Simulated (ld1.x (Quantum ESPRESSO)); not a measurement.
LDA (PZ) ultrasoft dataset for polonium, scalar-relativistic all-electron reference.

| Quantity | Value |
| --- | --- |
| Element | polonium (Po) |
| Generator | ld1.x (Quantum ESPRESSO) 7.5 |
| Type | ultrasoft |
| Functional | LDA (PZ) |
| Relativity | scalar-relativistic |
| Frozen core | [Xe] 4f14 5d10 |
| Valence charge | 6 |
| Reference configuration | 6s2 6p3 (charge +1) |
| Partial waves | 6s (bound): rcut 1.70, rcutus 2.05 bohr; 6s channel at 1.9 Ry: rcut 1.70, rcutus 2.05 bohr; 6p (bound): rcut 1.70, rcutus 1.90 bohr; 6p channel at 0.85 Ry: rcut 1.70, rcutus 1.90 bohr |
| Local potential | all-electron potential smoothed inside 1.70 bohr (lloc = -2) |
| Core correction | Bessel-smoothed model core inside 1.60 bohr |
| Augmentation charge | built from norm-conserving waves at rcut, not smoothed further |

Poles of the logarithmic derivatives, all-electron (AE) and pseudo (PS). s: poles at 0.2 (AE) and 0.2 (PS) Ry. p: poles at 2.6 (AE) and 2.6 (PS) Ry. Test radius 2.25 bohr.

- Cutoffs needed: 15 Ry and 25 Ry (the cutoffs (Ry, on a coarse ladder) from which the occupation-weighted sum of valence levels, in a spherical-Bessel basis at the reference potential, stays within 10 and 1 mRy of its value at 400 Ry)
- Ghost test: ghost state, extra bound levels that the all-electron valence spectrum of the same l lacks: d at -13.2 eV; a true bound ghost makes a file unfit for plane-wave use (spherical-Bessel basis up to 400 Ry, 20 bohr box)
- Configuration tests: 1 of 9 tests not solved or not reliable; not counted: 6s2 6p1 (solver errors, printed error -4.7 eV)
- Lowest eigenvalue of the overlap operator: 0.48 (s channel)

The calculation behind this took 2.6 s on one thread (processor not recorded).
